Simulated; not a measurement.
Stepwise reaction of `C[O][SnH2][SH]` with hydrogen chloride, as a gas-phase model of exchange steps in deposition or etching. ΔE in kJ/mol.

Isolated molecules relaxed with PBE0-D4/def2-TZVP; ΔE leaves out vibrations. CBS: MP2 limit from def2 TZ/QZ plus the TZ coupled-cluster correction, frozen cores. This one scheme is used for every species. DFT in def2-TZVPP. B3LYP here is the variant with VWN-RPA as its local correlation; programs differ in this. Elements past krypton have def2 core potentials. For Sn outer-core shells are correlated without core-valence functions, which leaves a few kJ/mol of doubt a bond. Each species was taken in one conformer, which may not be the lowest.

```tsv
step	reaction	PBE-D4	B3LYP-D4	ωB97M-V	CCSD(T)/CBS
2	`C[O][SnH]([SH])[Cl]` + HCl → `C[O][Sn]([SH])([Cl])[Cl]` + H₂	-66.9	-68.5	-64.4	-68.3
```

Question: Give the row of step 1, `C[O][SnH2][SH]` + HCl → `C[O][SnH]([SH])[Cl]` + H₂. (Best estimate.)

Answer: The calculation gave: 
```
step                                             reaction  PBE-D4  B3LYP-D4  ωB97M-V  CCSD(T)/CBS
   1  `C[O][SnH2][SH]` + HCl → `C[O][SnH]([SH])[Cl]` + H₂   -87.7     -88.5    -84.9        -89.1
```

Question: By hand: ΔE of the 2 steps together at CCSD(T)/CBS.

Answer: (-89.1) + (-68.3) = -157.4 kJ/mol, or -78.7 kJ/mol a step.

In ΔE each step is higher than the one before. All are downhill at CCSD(T)/CBS. PBE-D4 differs from CCSD(T)/CBS by 1.4 to 1.4 kJ/mol a step. Isolated molecules leave out the surface, adducts and barriers. Largest T1 diagnostic: 0.013.

Wall times of runs on species here (2 to 10 atoms): B97M-V/def2-TZVPP single point (3 runs), 0.15 to 5.5 s each on 2 to 4 threads; PBE0-D4/def2-TZVP relaxation (5 runs), 0.15 to 57 s each on 2 to 4 threads, plus one NVIDIA H100 GPU for 2 of the runs. The processor was AMD EPYC 7R13 (where recorded). Some hosts and some GPUs were shared, so the times are rough. The program was a development build.
